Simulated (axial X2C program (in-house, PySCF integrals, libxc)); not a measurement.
## Working with the constants of CaAt

A bond curve at the CCSD(T) level, with spin–orbit coupling, was computed with an in-house relativistic program for diatomic molecules (basis At dyall-cv3z [12s14p10d5f1g], Ca dyall-cv3z [11s12p6d4f] (cores contracted in-house)) for the state Ω = 1/2 (⟨Sz⟩ = 0.50, ⟨Lz⟩ = 0.00 at HF). Its fit gives Re = 3.0058 Å, ωe = 201.7 cm⁻¹, ωexe = 0.49 cm⁻¹ and αe = 1.986e-04 cm⁻¹; the masses are 209.9871 and 39.9626 u. Two-component means X2C with spin–orbit coupling and atomic mean-field Coulomb and Gaunt terms.

Correlated methods: 9 electrons correlated (number of frozen shells: At 5 s, 4 p, 3 d, 1 f; Ca 3 s, 2 p), 285 virtual spin orbitals or spinors in MP2, 90 natural virtuals in coupled cluster.

(1) Find the reduced mass, Be and the force constant.

(2) Estimate the centrifugal constant by the Kratzer relation.

(3) Where do the fundamental and the first overtone lie?

(4) A Morse curve ties αe to the other constants (Pekeris). How well does that hold?

(5) Estimate De from a Morse curve and compare with the computed well depth of 1.895 eV to At + Ca.

The state is one determinant whose occupation by symmetry is held fixed; it was picked as the lowest of a PBE0 search that is not exhaustive. De is counted from the lowest determinant-based energies of the atoms at the same level, without counterpoise correction. Coupled cluster ran in a truncated set of natural virtual spinors; the MP2 energy of the rest was added. (T) has no such correction and the atoms are truncated less, which lowers De at CCSD(T) by a hundredth of an eV or more. The outer-core s and p shells of the metal are frozen in the correlated rows, which leaves out core–valence correlation; for alkali and alkaline-earth bonds that tends to lengthen them. With the outer-core shells frozen, correlated bond lengths of heavy atoms tend to come out a few hundredths of an ångström too long.

Answers

(1) From the CCSD(T) values: μ = 33.5733 u. Be = 16.8576/(μ Re²) = 0.05558 cm⁻¹. k = 5.8918×10⁻⁷ μ ωe² = 0.805 mdyn/Å.

(2) D = 4Be³/ωe² = 1.69e-08 cm⁻¹.

(3) ν(1←0) = ωe − 2ωexe = 200.7 cm⁻¹; ν(2←0) = 2ωe − 6ωexe = 400.5 cm⁻¹.

(4) αe(Morse) = 6Be²/ωe × (√(ωexe/Be) − 1) = 1.809e-04 cm⁻¹; the CCSD(T) curve gives 1.986e-04 cm⁻¹, a ratio of 0.91.

(5) De(Morse) = ωe²/(4ωexe) = 2.573 eV against 1.895 eV computed, a ratio of 1.36. The extrapolation overshoots: the well softens faster than a Morse curve, or the lowest atomic limit lies below the one to which the curve heads.

Cost: the run behind this (2 atoms in its input) took 34 s (wall time) on one thread of Arm Neoverse V1. The host was shared with other jobs.
